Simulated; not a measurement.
A geometry optimisation was started from the structure below. H6O3Si3, drawn as O[SiH2][Si@@]1(O)O[SiH2]1.

```xyz
12

Si    -1.5190    -0.2782     0.3499
O      1.5267     0.6284     0.9465
Si     2.3664    -0.6649     0.1856
O      0.5746     1.6990    -1.4629
Si     0.4861     0.3573    -0.3971
O     -2.5642    -0.5483    -0.9838
H     -2.0765     0.7784     1.2073
H     -1.3767    -1.5198     1.1249
H      3.6162    -0.1770    -0.4160
H      2.2454    -1.8920     0.9867
H      0.1443     2.4398    -0.9663
H     -3.4233    -0.8228    -0.5750
```
Charge 0, spin multiplicity 1.

Q: Describe the outcome of relaxing it with PBE0/def2-TZVP, restricted as run.

A: After 35 energy evaluations the energy has fallen by 53.2 kJ/mol and the intended bonds are there. The end point (C1): minimum.

Final geometry:
```xyz
12

Si    -1.5768    -0.4016     0.4166
O      1.6157     0.7919     0.9093
Si     2.5628    -0.5147     0.3538
O      0.3556     1.1880    -1.5694
Si     0.5844     0.2018    -0.2800
O     -2.4885     0.4475    -0.6849
H     -1.8793     0.0150     1.8146
H     -1.8385    -1.8648     0.3189
H      3.8424    -0.0941    -0.2707
H      2.8346    -1.5405     1.3947
H     -0.5682     1.3818    -1.7615
H     -3.4442     0.3895    -0.6415
```

Another start of this set ends 172.1 kJ/mol lower at this level (O[SiH2][SiH]1O[SiH2]O1; C1). Bonds are judged by distance (1.2 times the sum of covalent radii, 1.32 for bridging hydrogen, 1.5 where pieces are held stiffly; atoms across a flat four-ring of two O, N, S or halogen bridges, and doubly bridged s-block atoms, are not joined).
